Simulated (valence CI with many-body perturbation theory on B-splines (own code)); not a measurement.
# At4+ in brief

Calculated by configuration interaction combined with many-body perturbation theory (CI+MBPT): three valence electrons over a frozen Dirac-Fock core [Xe] 4f14 5d10, a basis of 9 s, 9 p, 8 d, 6 f, 3 g, 1 h functions for each j, with the one-electron correlation potential Σ1, the two-electron term Σ2, the three-electron term Σ3, Breit, model QED; selected CI, second order for the rest, scaled by the run's own slope (own B-spline code, finite nucleus).

No measured levels were compared; by estimate levels hold to about 250 cm⁻¹ or 0.2 % of their energy and the worst to 1 %, as in measured heavy ions of charge 2 to 7; those with d or f electrons hold less well. The list stops below the first excitations out of the core.

Names give the largest LS component (configuration and term), which can be under half, so a name can repeat, a term be missing and a line seem to break the LS rules; names also repeat where a configuration has a term twice.

Rates and lifetimes use the calculated energies. Strong lines usually hold to 10 to 20 %, long lifetimes can be off by a factor of two.

Problem. What is the ground level?

Solution. 6s²6p ²P°_1/2, composition 99 % 6s²6p ²P°, g = 0.666.

Problem. Where does the other parity begin?

Solution. At 6s6p² ⁴P_1/2, 93744 cm⁻¹.

Problem. How well does LS coupling describe the low levels?

Solution. Among the lowest 18 levels the leading LS term, summed over configurations, holds 85 % on average. For single configurations the figures are 77 % in LS and 87 % in jj coupling. Terms mix most in the J = 3/2 level at 239060 cm⁻¹, where the leading one holds 43 %.

Problem. How is the term ²P° of the ground level split?

Solution. J = 1/2 at 0.0, J = 3/2 at 36237 cm⁻¹.

Problem. Name the longest-lived excited levels whose lifetime is computed, and their main decay.

Solution. 6s²6p ²P°_3/2 at 36237 cm⁻¹ lives 2.21 ms, mostly by M1 to 6s²6p ²P°_1/2.

The run behind this took 1.7 min of wall time on one thread of Arm Neoverse V1. The host was shared with other jobs, which can slow a run.
